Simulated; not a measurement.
Ru2+, configuration [Kr] 4d6.

All-electron calculation, Dirac Kohn-Sham, AM05, spin-unpolarised, spherical densities, finite nucleus; open shells fill j = l - 1/2 first; Fermi nuclear charge, rms radius 4.4809 fm. Program: a radial shooting solver on a logarithmic mesh with Libxc functionals.

Energy parts (Ry):
total: -9052.56329
kinetic: 9417.95854
electron-nucleus: -21847.10331
Hartree: 3634.12484
exchange-correlation: -257.54336

Orbitals (lengths in bohr, moments of r in powers of bohr; <r^-3> diverges for s and p1/2):
| orbital | occ. | eigenvalue (Ry) | <1/r> | <r^-3> | <r^4> |
|---|---|---|---|---|---|
| 1s1/2 | 2 | -1610.965 | 45.84 | - | 5.927e-06 |
| 2s1/2 | 2 | -232.8928 | 10.48 | - | 0.001078 |
| 2p1/2 | 2 | -215.3945 | 10.47 | - | 0.0007095 |
| 2p3/2 | 4 | -205.7906 | 9.916 | 2798 | 0.0008032 |
| 3s1/2 | 2 | -42.19708 | 3.621 | - | 0.05343 |
| 3p1/2 | 2 | -35.40786 | 3.525 | - | 0.05420 |
| 3p3/2 | 4 | -33.77694 | 3.391 | 481.9 | 0.06000 |
| 3d3/2 | 4 | -21.73455 | 3.216 | 72.05 | 0.05860 |
| 3d5/2 | 6 | -21.41642 | 3.181 | 68.36 | 0.06054 |
| 4s1/2 | 2 | -7.07016 | 1.356 | - | 2.068 |
| 4p1/2 | 2 | -5.03909 | 1.235 | - | 3.036 |
| 4p3/2 | 4 | -4.78607 | 1.195 | 74.80 | 3.388 |
| 4d3/2 | 4 | -1.78369 | 0.8806 | 6.422 | 14.15 |
| 4d5/2 | 2 | -1.75614 | 0.8707 | 6.039 | 14.76 |

The highest occupied level is 4d5/2 at -23.894 eV. Summed over all electrons, <r^2> = 31.00 bohr^2, which gives a Langevin (diamagnetic) susceptibility term of -24.6 x 10^-6 cm^3/mol. The electron density at the nucleus is 1.097e+05 e/bohr^3.

Timing: the calculation behind this took 0.08 s (wall time) on one thread (processor not recorded).
